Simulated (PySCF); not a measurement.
A geometry optimisation on `[NH3]->[Mo](<-[NH3])(<-[C-]#[O+])(<-[C-]#[O+])(<-[C-]#[O+])<-[C-]#[O+]` (cis-Mo(NH3)2(CO)4).

Method: PBE0-D3(BJ)/def2-SVP geometry optimisation, gas phase, def2 core potentials past Kr (PySCF 2.14.0). Start geometry: GFN2-xTB. A driver script takes a list of jobs; this job's settings line and coordinates (Å) are shown.

Input:
```
{"job": {"xc": "PBE0", "basis": "def2-SVP", "d3": "d3bj", "grid": 1, "maxiter": 30, "shake": 0.03, "kind": "geom"}, "charge": 0, "multiplicity": 1}
Mo    -0.249250    -0.075210    -0.301300
N     -0.247030    -0.014550     2.025640
H     -1.196640    -0.372700     2.287550
H     -0.036950     0.938020     2.415340
H      0.477620    -0.618480     2.406920
C     -0.339680     0.004760    -2.253290
O     -0.338860    -0.023280    -3.388500
N      2.080230     0.005830    -0.226200
H      2.321710     0.410850    -1.037870
H      2.412250    -0.956230    -0.128200
H      2.410050     0.540390     0.563410
C     -2.224960     0.028460    -0.331330
O     -3.469730     0.072790    -0.433130
C     -0.367510     1.964410    -0.333890
O     -0.424200     3.056130    -0.461510
C     -0.365700    -1.910630    -0.309420
O     -0.469880    -3.051160    -0.433980
```

Output:
```
step   0  E = -633.68776574  max force = 0.140126
step   1  E = -633.73388321  max force = 0.043188
step   2  E = -633.73819946  max force = 0.014911
step   3  E = -633.73866252  max force = 0.003277
step   4  E = -633.73885290  max force = 0.001749
step   5  E = -633.73890072  max force = 0.001509
step   6  E = -633.73891822  max force = 0.000879
step   7  E = -633.73892316  max force = 0.000658
step   8  E = -633.73892553  max force = 0.000447
optimisation converged
```

Energies in Eh; «max force» is the largest Cartesian gradient component in Eh/bohr.

How much energy does the optimisation release, in kcal/mol?

E(step 0) − E(last step) = 0.051160 Eh, which is 32.1 kcal/mol.

Main results: final energy -633.73893 Eh after 8 steps; dipole 9.87 D.

Give the final coordinates.

0.085 Å rms from the input after alignment:
```
atom  x, y, z in Å
Mo1   -0.3028    0.0008   -0.3039
N2    -0.2074   -0.0033    2.0327
H3    -1.1206   -0.3263    2.3501
H4    -0.0689    0.9174    2.4467
H5     0.4789   -0.6299    2.4528
C6    -0.3016   -0.0065   -2.2570
O7    -0.2994   -0.0105   -3.4156
N8     2.0309   -0.0055   -0.1701
H9     2.3685    0.4170   -1.0344
H10    2.4367   -0.9392   -0.1297
H11    2.4421    0.5344    0.5913
C12   -2.2554    0.0178   -0.3388
O13   -3.4140    0.0268   -0.3578
C14   -0.3750    2.0261   -0.3975
O15   -0.4900    3.1659   -0.5177
C16   -0.4103   -2.0236   -0.3855
O17   -0.5402   -3.1621   -0.5054
```

Estimate the wall time. Hardware: one thread of an Arm Neoverse V1, no GPU, on a shared host. And the peak memory of the process?

About 5.4 min, with 0.94 GiB resident at the peak, the Python interpreter and its libraries included.
Labels such as C1 count atoms from 1, the log's own numbers from 0.
